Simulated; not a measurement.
All-electron atom: Cl2+ in [Ne] 3s2 3p3 (the NIST ground configuration). Method: non-relativistic Kohn-Sham, LDA (Slater exchange, Perdew-Wang correlation), spin-polarised, spherical densities, point nucleus; open shells are filled with parallel spins first; computed with a radial shooting solver on a logarithmic mesh with Libxc functionals.

Local quantities along the radius. ELF = 1/(1 + alpha^2) is the electron localisation function; alpha = (tau - tau_W)/tau_unif compares the Pauli kinetic energy density with that of the uniform gas (summed over spins); r v_xc is r times the local exchange-correlation potential of spin up (hartree bohr).

r (bohr)    ELF    alpha    r v_xc
0.003336  1.000  0.01059  -0.04715
0.00424   1.000  0.01103  -0.05933
0.00539   1.000  0.01163  -0.07446
0.006853  1.000  0.01244  -0.09312
0.008711  1.000  0.01354   -0.1159
0.01099   1.000  0.01504   -0.1425
0.01397   1.000  0.01726   -0.1753
0.01775   1.000  0.02057   -0.2136
0.02257   0.999  0.02574   -0.2573
0.02869   0.999  0.03425   -0.3056
0.03648   0.998  0.04928   -0.3566
0.04637   0.994  0.07813   -0.4069
0.05895   0.981   0.1391   -0.4520
0.07494   0.927   0.2808   -0.4870
0.09526   0.721   0.6222   -0.5096
0.1211    0.372    1.299   -0.5265
0.1527    0.234    1.808   -0.5578
0.1942    0.351    1.359   -0.6272
0.2468    0.645   0.7411   -0.7236
0.3138    0.822   0.4654   -0.8094
0.3989    0.862   0.4006   -0.8470
0.5071    0.776   0.5368   -0.8160
0.6446    0.346    1.376   -0.7370
0.8195    0.114    2.792   -0.7125
1.042     0.433    1.145   -0.8111
1.324     0.857   0.4078   -0.9140
1.67      0.897   0.3396   -0.9241
2.123     0.821   0.4672   -0.8216
2.699     0.548   0.9079   -0.6313
3.431     0.136    2.520   -0.4098
4.362     0.009    10.63   -0.2172
5.545     0.000    74.77  -0.08933

On this mesh the ELF has minima near r = 0.15, 0.82 bohr, which separate the shells, and maxima near 0.40 (0.86), 1.7 (0.90).

Self-consistent cycle (total energy in hartree, residual of the potential): 1: -456.360076, 3e+00; 2: -456.978585, 2e+00; 3: -457.297203, 1e-01; 4: -457.297588, 5e-02; 5: -457.297827, 6e-03; 6: -457.297831, 8e-04; 7: -457.297831, 1e-04; 8: -457.297831, 8e-06; 9: -457.297831, 4e-06; 10: -457.297831, 3e-08; 11: -457.297831, 5e-08; 12: -457.297831, 4e-09; 13: -457.297831, 2e-09.

The calculation behind this took 0.12 s of wall time on one thread (processor not recorded).
